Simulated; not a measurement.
Reaction (formal hydrolysis of the Al–C bond): `[CH3][AlH][C](=O)S` + H₂O → `O=[C](S)[AlH][OH]` + CH₄

Calculated with an electronic-structure code (gas phase, PBE0-D4/def2-TZVP geometries, no zero-point term in ΔE). CCSD(T)/CBS adds triple-zeta CCSD(T) − MP2 to the extrapolated MP2 energy (def2 sets, frozen cores). This one scheme is used for every species. DFT in def2-TZVPP. One conformer a species, not always the lowest.

```json
{"species": "`[CH3][AlH][C](=O)S`", "PBE energy (Eh)": "-794.65117"}
{"species": "H₂O", "PBE energy (Eh)": "-76.38007"}
{"species": "`O=[C](S)[AlH][OH]`", "PBE energy (Eh)": "-830.62036"}
{"species": "CH₄", "PBE energy (Eh)": "-40.46430"}
```

Task: Work out ΔE.

Result: ΔE = (-830.62036) + (-40.46430) − (-794.65117) − (-76.38007) = -0.05342 Eh = -140.3 kJ/mol. CCSD(T)/CBS gives -141.8 kJ/mol.

Largest T1 diagnostic among the species: 0.017.

The D4 term adds +3.1 kJ/mol with B3LYP and +1.8 kJ/mol with PBE0; it sums over pairs of atoms, weighted by their polarisabilities, and B3LYP, whose exchange is more repulsive, gets the larger term. In def2-TZVPP, CCSD(T) changes the Hartree–Fock value by +12.5 kJ/mol (the triples alone add +1.4 kJ/mol) and MP2 changes it by +9.9 kJ/mol.

B3LYP here is the variant with VWN-RPA as its local correlation; programs differ in this.

Wall-clock times of runs on species here (3 to 10 atoms): PBE0-D4/def2-TZVPP single point (4 runs), 0.2 to 4 s each; CCSD(T)/def2-TZVPP single point (4 runs), 0.3 s to 2.2 min each. They ran on 2 to 4 threads of Arm Neoverse V1 (where recorded). Some hosts were shared, and the program was a development build.
